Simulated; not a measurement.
Reactions of `CC[SiH](Cl)OC`.

Program: an electronic-structure code. Geometries: PBE0-D4/def2-TZVP. ΔE: electronic, gas phase. CCSD(T)/CBS adds triple-zeta CCSD(T) − MP2 to the extrapolated MP2 energy (def2 sets, frozen cores). This one scheme is used for every species. DFT in def2-TZVPP. Triplets are unrestricted, without spin–orbit coupling. Each species was taken in one conformer, which may not be the lowest.

```json
{"reaction": "`CC[SiH](Cl)OC` → `CO[SiH](C)Cl` + `[CH2]` (triplet)", "CCSD(T)/CBS(def2) (eV)": "?"}
{"reaction": "`CC[SiH](Cl)OC` → `CCOC` + `[SiH]Cl`", "CCSD(T)/CBS(def2) (eV)": "3.88"}
{"reaction": "`CC[SiH](Cl)OC` + silanol → `CC[SiH](Cl)O[SiH3]` + CH₃OH", "CCSD(T)/CBS(def2) (eV)": "-0.17"}
{"reaction": "`CC[SiH](Cl)OC` + SiH₄ → `CC[SiH]([SiH3])Cl` + CH₃OH", "CCSD(T)/CBS(def2) (eV)": "1.18"}
{"reaction": "`CC[SiH](Cl)OC` + CH₃OH → `CO[SiH](Cl)OC` + ethane", "CCSD(T)/CBS(def2) (eV)": "-1.12"}
{"reaction": "`CC[SiH](Cl)OC` → `CCCl` + `CO[SiH]`", "CCSD(T)/CBS(def2) (eV)": "3.65"}
{"reaction": "`CC[SiH](Cl)OC` → `CC[Si]OC` + HCl", "CCSD(T)/CBS(def2) (eV)": "?"}
```

(1) Fill in the missing values. (An estimate is asked.)

Largest T1 diagnostic: 0.015, for `CO[SiH]`.

## Answers

(1) The program gave: `CC[SiH](Cl)OC` → `CO[SiH](C)Cl` + `[CH2]` (triplet): +4.43 eV; `CC[SiH](Cl)OC` → `CC[Si]OC` + HCl: +3.17 eV.

Wall-clock times of runs on species here: PBE0-D4/def2-TZVP vibrational analysis (13 runs), 1.5 s to 5.3 min each. They ran on 2 to 4 threads of AMD EPYC 7R13 or Arm Neoverse V1 (where recorded), plus one NVIDIA H100 GPU for one of the runs. Some shared hosts and GPUs; development build.
